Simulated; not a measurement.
`NC(F)[SiH3]` + `[NH2][AlH2]` → `[AlH2][NH][SiH3]` + `NCF` at 600 K and 1 bar (ligand exchange at the Si–C bond).

Isolated molecules relaxed with PBE0-D4/def2-TZVP; ΔE leaves out vibrations. CBS: MP2 limit from def2 TZ/QZ plus the TZ coupled-cluster correction, frozen cores. This one scheme is used for every species. Each species was taken in one conformer, which may not be the lowest.

```tsv
species	CCSD(T)/CBS energy (Eh)	H − E (kJ/mol)	S (J/(mol·K))
`NC(F)[SiH3]`	-485.21820	243.5	395.5
`[NH2][AlH2]`	-299.14566	138.4	304.9
`[AlH2][NH][SiH3]`	-589.44550	197.8	395.5
`NCF`	-194.94856	185.7	307.7
```

H − E and S are ideal-gas, rigid-rotor, harmonic terms from PBE0-D4/def2-TZVP, for one conformer and one mirror image of each species. 1 Eh = 2625.50 kJ/mol, R = 8.31446 J/(mol·K).

Problem. By hand: ΔE, ΔH, ΔS and ΔG.

Solution. ΔE = (-589.44550) + (-194.94856) − (-485.21820) − (-299.14566) = -0.03020 Eh = -79.3 kJ/mol. Δ(H − E) = 197.8 + 185.7 − 243.5 − 138.4 = 1.6, so ΔH = -77.7 kJ/mol. ΔS = 395.5 + 307.7 − 395.5 − 304.9 = 2.8 J/(mol·K). ΔG = -77.7 − 600 × (2.8)/1000 = -79.4 kJ/mol.

Problem. By hand: the equilibrium constant, and the temperature at which ΔG would vanish if ΔH and ΔS stayed fixed.

Solution. log₁₀ K = −ΔG/(RT ln 10) = 6.9. ΔH and −TΔS have one sign here, so there is no such temperature.

The number of gas molecules stays the same, so ΔS is small and ΔH decides. A doubt of 5 kJ/mol in ΔE shifts log₁₀ K by 0.4 here. Other conformers and mirror images would add mixing entropy, several J/(mol·K) or more a flexible species. These are equilibria of isolated gas molecules and say nothing of rates. Largest T1 diagnostic: 0.012 (customary marks: 0.02 for closed shells, 0.045 for open ones).

ΔS is within the doubt of such terms, so its sign, and with it that verdict, could turn.

Wall times of runs on species here (6 to 10 atoms): PBE0-D4/def2-TZVP relaxation (4 runs), 8 to 31 s each; PBE0-D4/def2-TZVP vibrational analysis (4 runs), 32 s to 2.5 min each. They ran on 2 threads of Arm Neoverse V1 or Arm Neoverse V2 (where recorded). Some hosts were shared, so the times are rough. The program was a development build.
